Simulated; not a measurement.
Reactions of CH₆AlNS, SMILES `NC[S][AlH2]`.

Gas-phase electronic energies from the program, PBE0-D4/def2-TZVP geometries. CCSD(T)/CBS adds triple-zeta CCSD(T) − MP2 to the extrapolated MP2 energy (def2 sets, frozen cores). This one scheme is used for every species, atoms too. DFT in def2-TZVPP. No spin–orbit coupling; open shells (•) take unrestricted orbitals. Spin–orbit coupling would lower the free atoms: a little for Al, C, S. One conformer a species, not always the lowest. Close contacts that the SMILES don't draw, and that count in the energies: Cl···Al 2.53 Å in `[AlH2][SiH2][SiH2]Cl`; Al···F 2.00 Å in `FC[S][AlH2]`.

```csv
reaction,ωB97M-V (eV),PBE-D4 (eV),B2PLYP (eV),ωB97X-V (eV),CCSD(T)/CBS(def2) (eV)
`NC[S][AlH2]` → Al• + C• + 6 H• + N• + S•,33.51,33.81,32.86,33.54,33.36
`NC[S][AlH2]` + `C[NH][AlH2]` → `C[N]([AlH2])[AlH2]` + `NCS`,0.32,0.41,0.33,0.33,0.33
`NC[S][AlH2]` + H₂ → `C[S][AlH2]` + NH₃,-0.99,-0.92,-1.03,-0.98,-1.00
`NC[S][AlH2]` + `[SiH3][SiH2]Cl` → `[AlH2][SiH2][SiH2]Cl` + `NCS`,0.82,0.69,0.92,0.82,0.84
`NC[S][AlH2]` + `BNC` → `BN(C)CN` + `[AlH2][SH]`,-0.13,-0.08,-0.11,-0.14,-0.12
`NC[S][AlH2]` + `N=CO` → `N=C[O][AlH2]` + `NCS`,-0.04,0.09,-0.09,-0.05,-0.04
`NC[S][AlH2]` + H–F → `FC[S][AlH2]` + NH₃,-0.10,0.02,-0.05,-0.10,0.02
`NC[S][AlH2]` + `NCN` → `NCC(N)N` + `[AlH2][SH]`,-0.44,-0.33,-0.39,-0.44,-0.43
`NC[S][AlH2]` + `N[Si]1(Cl)CO1` → `[AlH2][NH][Si]1(Cl)CO1` + `NCS`,0.10,0.19,0.10,0.10,0.10
`NC[S][AlH2]` + `N=C=O` → `O=C=[N][AlH2]` + `NCS`,-0.35,-0.19,-0.39,-0.36,-0.33
```

Largest T1 diagnostic: 0.018, for Al•.

Wall times of runs on species here (2 to 14 atoms): PBE-D4/def2-TZVPP single point (22 runs), 0.1 to 4.1 s each; wB97X-V/def2-TZVPP single point (22 runs), 0.15 to 14 s each; PBE0-D4/def2-TZVP relaxation (22 runs), 0.15 s to 1.9 min each; PBE0-D4/def2-TZVP vibrational analysis (18 runs), 0.15 s to 3.6 min each. They ran on 2 to 4 threads of various AMD EPYC, Arm Neoverse and Intel Xeon processors (where recorded). Some hosts were shared, so the times are rough. The program was a development build.
